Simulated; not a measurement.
Trial structure: CH3F, start shape: seesaw, trans F/H.

```xyz
5

C     -0.1113    -0.1928    -0.0541
F     -0.1113    -0.1928     1.3295
H     -0.1113    -0.1928    -1.1672
H      1.0018    -0.1928    -0.0541
H     -0.6679     0.7712    -0.0541
```
Charge 0, spin multiplicity 1.

Calculation: Hartree-Fock/def2-TZVP, restricted.

After 8 energy evaluations the energy has fallen by 112.5 kcal/mol and the intended bonds are there, in a shape that is tetrahedral. The end point (C3v): minimum.

Final distances C1–F2 1.361 Å, C1–H3 1.082 Å, C1–H4 1.082 Å, C1–H5 1.082 Å; angles at C1 109, 109, 109, 110, 110, 110°.

Bonds are judged by distance (1.2 times the sum of covalent radii, 1.32 for bridging hydrogen, 1.5 where pieces are held stiffly; atoms across a flat four-ring of two O, N, S or halogen bridges, and doubly bridged s-block atoms, are not joined).
